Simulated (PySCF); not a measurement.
A series of related molecules.

All values: PBE0/pcSseg-1 (PySCF) at GFN2-xTB geometries, gas phase, one conformer each.

(1) Rank by the highest Hirshfeld charge on any atom, lowest value first.
A. `CC(C)(CC(F)(F)F)C(=O)F`
B. `C=CCC(C)(C)C(=O)F`
C. `COCC(C)(C)C(=O)Cl`

(2) Rank by HOMO–LUMO gap, lowest first.
A. `COCC(C)(C)C(=O)Cl`
B. `COCC(C)(C)C(=O)F`
C. `CC(C)CC(C)(C)C(=O)F`

## Answers

(1) C (+0.193 e), B (+0.248 e), A (+0.265 e).

(2) A (6.79 eV), B (7.39 eV), C (8.37 eV).

All values together:

```json
{"SMILES": "COCC(C)(C)C(=O)F", "change": "parent", "formula": "C6H11FO2", "μ (D)": "3.12", "HOMO (eV)": "-7.81", "LUMO (eV)": "-0.42", "lowest IAO charge (e)": "-0.418 (C)", "highest IAO charge (e)": "+0.608 (C)", "lowest Hirshfeld charge (e)": "-0.214 (O)", "highest Hirshfeld charge (e)": "+0.246 (C)"}
{"SMILES": "CC(C)(CF)C(=O)F", "change": "OCH3 replaced by F", "formula": "C5H8F2O", "μ (D)": "1.64", "HOMO (eV)": "-9.02", "LUMO (eV)": "-0.59", "lowest IAO charge (e)": "-0.419 (C)", "highest IAO charge (e)": "+0.612 (C)", "lowest Hirshfeld charge (e)": "-0.216 (O)", "highest Hirshfeld charge (e)": "+0.248 (C)"}
{"SMILES": "CC(C)(CC(F)(F)F)C(=O)F", "change": "OCH3 replaced by CF3", "formula": "C6H8F4O", "μ (D)": "3.91", "HOMO (eV)": "-9.02", "LUMO (eV)": "-0.54", "lowest IAO charge (e)": "-0.424 (C)", "highest IAO charge (e)": "+0.807 (C)", "lowest Hirshfeld charge (e)": "-0.217 (O)", "highest Hirshfeld charge (e)": "+0.265 (C)"}
{"SMILES": "COCC(C)(C)C(=O)Cl", "change": "F replaced by Cl", "formula": "C6H11ClO2", "μ (D)": "2.74", "HOMO (eV)": "-7.74", "LUMO (eV)": "-0.95", "lowest IAO charge (e)": "-0.418 (C)", "highest IAO charge (e)": "+0.364 (C)", "lowest Hirshfeld charge (e)": "-0.193 (O)", "highest Hirshfeld charge (e)": "+0.193 (C)"}
{"SMILES": "CC(C)(C)C(=O)F", "change": "OCH3 replaced by H", "formula": "C5H9FO", "μ (D)": "3.13", "HOMO (eV)": "-8.73", "LUMO (eV)": "-0.30", "lowest IAO charge (e)": "-0.416 (C)", "highest IAO charge (e)": "+0.608 (C)", "lowest Hirshfeld charge (e)": "-0.218 (O)", "highest Hirshfeld charge (e)": "+0.246 (C)"}
{"SMILES": "C=CCC(C)(C)C(=O)F", "change": "OCH3 replaced by vinyl", "formula": "C7H11FO", "μ (D)": "3.00", "HOMO (eV)": "-7.69", "LUMO (eV)": "-0.41", "lowest IAO charge (e)": "-0.417 (C)", "highest IAO charge (e)": "+0.608 (C)", "lowest Hirshfeld charge (e)": "-0.212 (O)", "highest Hirshfeld charge (e)": "+0.248 (C)"}
{"SMILES": "CC(C)CC(C)(C)C(=O)F", "change": "OCH3 replaced by iPr", "formula": "C8H15FO", "μ (D)": "3.12", "HOMO (eV)": "-8.62", "LUMO (eV)": "-0.26", "lowest IAO charge (e)": "-0.424 (C)", "highest IAO charge (e)": "+0.606 (C)", "lowest Hirshfeld charge (e)": "-0.217 (O)", "highest Hirshfeld charge (e)": "+0.247 (C)"}
```

Conformers: `[CH3:1][O:2][CH2:3][C:4]([CH3:5])([CH3:6])[C:7](=[O:8])[F:9]` with C1–O2–C3–C4 179°, O2–C3–C4–C5 -62°, C3–C4–C7–O8 -125°; `[CH3:1][C:2]([CH3:3])([CH2:4][F:5])[C:6](=[O:7])[F:8]` with C1–C2–C4–F5 61°, C1–C2–C6–O7 120°; `[CH3:1][C:2]([CH3:3])([CH2:4][C:5]([F:6])([F:7])[F:8])[C:9](=[O:10])[F:11]` with C1–C2–C4–C5 170°, C1–C2–C9–O10 94°; `[CH3:1][O:2][CH2:3][C:4]([CH3:5])([CH3:6])[C:7](=[O:8])[Cl:9]` with C1–O2–C3–C4 180°, O2–C3–C4–C5 61°, C3–C4–C7–O8 0°; `[CH2:1]=[CH:2][CH2:3][C:4]([CH3:5])([CH3:6])[C:7](=[O:8])[F:9]` with C1–C2–C3–C4 -118°, C2–C3–C4–C5 53°, C3–C4–C7–O8 -10°; `[CH3:1][CH:2]([CH3:3])[CH2:4][C:5]([CH3:6])([CH3:7])[C:8](=[O:9])[F:10]` with C1–C2–C4–C5 -176°, C2–C4–C5–C6 174°, C4–C5–C8–O9 138°.

Problem. Give the shifts from the parent, `COCC(C)(C)C(=O)F`.

Solution. 
```
                SMILES  change in μ (D)  change in HOMO (eV)  change in LUMO (eV)
       CC(C)(CF)C(=O)F            -1.48                -1.21                -0.17
CC(C)(CC(F)(F)F)C(=O)F            +0.79                -1.21                -0.12
     COCC(C)(C)C(=O)Cl            -0.38                +0.07                -0.53
        CC(C)(C)C(=O)F            +0.01                -0.92                +0.12
     C=CCC(C)(C)C(=O)F            -0.12                +0.12                +0.01
   CC(C)CC(C)(C)C(=O)F             0.00                -0.81                +0.16
```

Timing: 7 timed runs behind this (PBE0/pcSseg-1 NMR shielding; inputs of 16 to 25 atoms) took 27 s to 2.6 min of wall time each (median 1.7 min), on one thread of Arm Neoverse V1 (where recorded). Some hosts were shared with other jobs.
